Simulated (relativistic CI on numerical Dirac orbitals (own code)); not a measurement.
## At XXXIX: sensitivity of the levels to the model

Base calculation: Dirac-Coulomb-Breit CI, separate exchange-only KLI orbitals for each configuration, model QED (radiative potential, 1s self-energy scaled to tabulated hydrogen-like ionisation energies), unscaled Slater integrals.

CI space (outside the closed core [Ar] 3d10): 4s2.4p6.4d10.4f, 4s2.4p6.4d9.4f2, 4s2.4p6.4d10.5s, 4s2.4p5.4d10.4f2, 4s2.4p6.4d10.5p, 4s.4p6.4d10.4f2, 4s2.4p6.4d10.5d, 4s2.4p6.4d9.4f.5s, 4s2.4p6.4d10.5f, 4s2.4p6.4d9.4f.5p, 4s2.4p6.4d10.5g, 4s2.4p6.4d10.6s, 4s2.4p6.4d10.6p, 4s2.4p5.4d10.4f.5s, 4s2.4p6.4d10.6d, 4s2.4p6.4d9.4f.5f, 4s2.4p6.4d10.6f, 4s2.4p6.4d10.7s, 4s.4p6.4d10.5s2, 4s2.4p6.4d10.7p, 4s2.4p5.4d10.4f.5d, 4p6.4d10.4f3, 4p6.4d9.4f4, 4p5.4d10.4f4. Double excitations out of closed p, d and f shells are left out; levels of such configurations are missing from the list, as are those of other unlisted configurations, and high levels can miss mixing partners. These lack a partner that the ground configuration has and come out too high: 4s2.4p6.4d9.4f.5s, 4s2.4p6.4d9.4f.5p, 4s2.4p5.4d10.4f.5s, 4s2.4p6.4d9.4f.5f, 4s2.4p5.4d10.4f.5d.

Variants: (1) P86 correlation estimate; (2) configuration mixing switched off; (3) QED terms removed. Shifts of the energy above 4s2.4p6.4d10.4f 2F°_5/2, in cm⁻¹, for the lowest level and the first level of each name with at least 55 % of one term (blank where a level changes its place among those of its configuration and J or its character, or is not in the variant):

```tsv
Level	Base	Δ(1)	Δ(2)	Δ(3)
4s2.4p6.4d10.4f 2F°_5/2	0	0	0	0
4s2.4p6.4d10.4f 2F°_7/2	75434	0	0	-266
4s2.4p6.4d9.4f2 4F_3/2	1993372	+1089	-1057	+506
4s2.4p6.4d9.4f2 4K_15/2	2095170	+1088	-1720	+277
4s2.4p6.4d9.4f2 4K_17/2	2125722	+1088	-1700	+207
4s2.4p6.4d9.4f2 2D_3/2	2143146	+1089	-815	+290
4s2.4p6.4d9.4f2 2L_17/2	2181857	+1088	-1688	+89
4s2.4p6.4d9.4f2 2F_7/2	2182870	+1089	-1440	+130
4s2.4p6.4d9.4f2 4I_15/2	2186354	+1088	-1687	+134
4s2.4p6.4d9.4f2 2K_15/2	2250586	+1088	-1626	+144
```

At this charge energies of transitions that change n are usually good to better than 1 %, and those within a shell (Δn = 0) to a few per cent.

Ionisation energy from the two ground configurations alone: base 1628.3 eV; P86 correlation estimate 1630.41 eV. The NIST ASD value (theoretical) is 1650 eV.

LS names give the leading component of a level, which can be under half, so a name can repeat, a term be missing and a line seem to break the LS rules.

Time and hardware: 4 timed runs behind this took 1.9 to 2.7 s of wall time each, on one thread of Arm Neoverse V1. The hosts were shared with other jobs.
